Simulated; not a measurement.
A set of 12 reactions (redistribution), with CCSD(T)/CBS values in kJ/mol:

```
                                                                                                       reaction     ΔE
                                `C[O][Al]([O]C)[O]C` + `[SiH3][O][ZnH]` → `C[O][AlH][O]C` + `C[O][Zn][O][SiH3]`  112.0
                                         `O[SiH2][GeH2][OH]` + `C[SiH](F)P` → `O[SiH2][GeH2][F]` + `C[SiH](O)P`    7.4
                                                  `OC[SiH2][AsH2]` + `CNC[TeH]` → `OC[SiH2][TeH]` + `CNC[AsH2]`  -29.1
`[SiH3][O][In]([Cl])[O][SiH3]` + `[NH2][Ga]([Cl])[Cl]` → `[NH2][In]([Cl])[O][SiH3]` + `[SiH3][O][Ga]([Cl])[Cl]`    3.6
                                                          `B[CH](C)[ZnH]` + `COCBF` → `BBCOC` + `C[CH](F)[ZnH]`  299.9
                                                  `Cl[SiH2]O[SiH](Cl)Cl` + `BC` → `B[SiH2]Cl` + `CO[SiH](Cl)Cl`  237.5
                                    `Cl[SiH2]O[SiH](Cl)Cl` + `N#C[SiH3]` → `N#C[SiH2]Cl` + `[SiH3]O[SiH](Cl)Cl`   19.1
                                            `BBC[SiH3]` + `F[SiH2][SiH](F)F` → `F[SiH2]BC[SiH3]` + `B[SiH](F)F`   16.8
        `O=C=[N][Hf]([OH])([OH])[F]` + `CC[N](C)[GaH][Cl]` → `CC[N](C)[Hf]([OH])([OH])[F]` + `O=C=[N][GaH][Cl]`   48.8
                        `C[O][GeH]([CH3])[SeH]` + `[F][GaH][SiH3]` → `[F][GaH][SeH]` + `C[O][GeH]([CH3])[SiH3]`  -31.5
                          `C=C([SiH3])[SiH2][SiH3]` + `CC1B[SiH2]1` → `[SiH3]C1B[SiH2]1` + `C=C(C)[SiH2][SiH3]`  -31.6
                                        `[CH3][AlH][S]C` + `C[SiH2]OB(N)F` → `[CH3][AlH][O][SiH2]C` + `CSB(N)F`   16.8
```

Program: an electronic-structure code. Geometries: PBE0-D4/def2-TZVP. ΔE: electronic, gas phase. CCSD(T)/CBS adds triple-zeta CCSD(T) − MP2 to the extrapolated MP2 energy (def2 sets, frozen cores). This one scheme is used for every species. Functionals use def2-TZVPP. B3LYP here is the variant with VWN-RPA as its local correlation; programs differ in this. def2 core potentials past Kr. For As, Ga, Ge, Hf, In, Se, Te outer-core shells are correlated without core-valence functions, which leaves a few kJ/mol of doubt a bond. Scalar relativity is left out up to krypton. One conformer a species, not always the lowest.

(1) Give the mean, mean absolute and largest difference (level minus CCSD(T)/CBS, kJ/mol) for: PBE-D4, B3LYP-D4, ωB97X-V, ωB97M-V, r2SCAN, B3LYP, MP2/def2-TZVPP, SCS-MP2/def2-TZVPP, CCSD/def2-TZVPP, CCSD(T)/def2-TZVPP, MP2/def2-QZVPP, SCS-MP2/def2-QZVPP, MP2/CBS(def2), CCSD/CBS(def2). (An estimate is asked.)

The largest T1 diagnostic in the set is 0.017, for `O=C=[N][Hf]([OH])([OH])[F]` (customary mark 0.02).

CCSD(T)/CBS is a level of theory with its own doubt, and the functionals carry their triple-zeta basis error, so these figures describe this set and don't rank the functionals.

Results:

(1) The calculation gave: 
```
             level  mean  mean absolute  largest
            PBE-D4  -2.9            6.4    -20.4
          B3LYP-D4  -0.9            4.8    -16.6
           ωB97X-V  -3.4            4.9    -19.2
           ωB97M-V  -0.6            3.4      9.2
            r2SCAN  -1.2            4.2    -10.0
             B3LYP  -1.8            5.2    -21.5
    MP2/def2-TZVPP   1.0            4.7     19.4
SCS-MP2/def2-TZVPP  -0.5            3.3      6.9
   CCSD/def2-TZVPP  -1.1            2.3      6.4
CCSD(T)/def2-TZVPP  -0.7            2.5     -6.0
    MP2/def2-QZVPP   1.4            3.7     17.3
SCS-MP2/def2-QZVPP  -0.1            2.3      6.7
     MP2/CBS(def2)   1.7            3.2     15.3
    CCSD/CBS(def2)  -0.4            1.3     -5.2
```

Wall-clock times of runs on species here (5 to 18 atoms): PBE-D4/def2-TZVPP single point (47 runs), 0.7 to 17 s each on 2 to 4 threads, plus one NVIDIA H100 GPU for 8 of the runs; B3LYP-D4/def2-TZVPP single point (47 runs), 0.95 to 25 s each on 2 to 4 threads, plus one NVIDIA H100 GPU for 8 of the runs; wB97X-V/def2-TZVPP single point (47 runs), 2.1 to 36 s each on 2 to 4 threads, plus one NVIDIA H100 GPU for 8 of the runs; wB97M-V/def2-TZVPP single point (47 runs), 2.8 to 50 s each on 2 to 4 threads, plus one NVIDIA H100 GPU for 8 of the runs; PBE0-D4/def2-TZVP relaxation (47 runs), 4.7 s to 2 min each on 2 to 4 threads, plus one NVIDIA H100 GPU for 11 of the runs; PBE0-D4/def2-TZVP vibrational analysis (28 runs), 17 s to 4.9 min each on 2 to 4 threads, plus one NVIDIA H100 GPU for 3 of the runs. They ran on various AMD EPYC, Arm Neoverse and Intel Xeon processors (where recorded). Some hosts and some GPUs were shared, and the program was a development build.
